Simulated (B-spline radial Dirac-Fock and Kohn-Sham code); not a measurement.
# Characteristic X-ray lines: Rf⁷¹⁺

System: Rf⁷¹⁺ in the configuration [Ar] 3d10 4s2 4p3 (predicted ground configuration).

The computed values come from a B-spline atomic structure program: Dirac-Fock ΔSCF + Breit + QED. A line energy is the difference of two single-hole energies; the list is a selection of electric-dipole transitions between resolved j subshells. Electron correlation is not included.

| line | energy (eV) | wavelength (Å) |
| --- | --- | --- |
| Kβ1 (K-M3) | 151143.9 | 0.082031 |
| Kα1 (K-L3) | 134013.9 | 0.092516 |
| Lβ3 (L1-M3) | 25245.1 | 0.49112 |
| Lβ6 (L3-N1) | 21460.5 | 0.57773 |
| Lα1 (L3-M5) | 18098.6 | 0.68505 |
| Lα2 (L3-M4) | 17766.4 | 0.69786 |
| Lℓ (L3-M1) | 14914.0 | 0.83133 |
| M3-N1 | 4330.5 | 2.8631 |
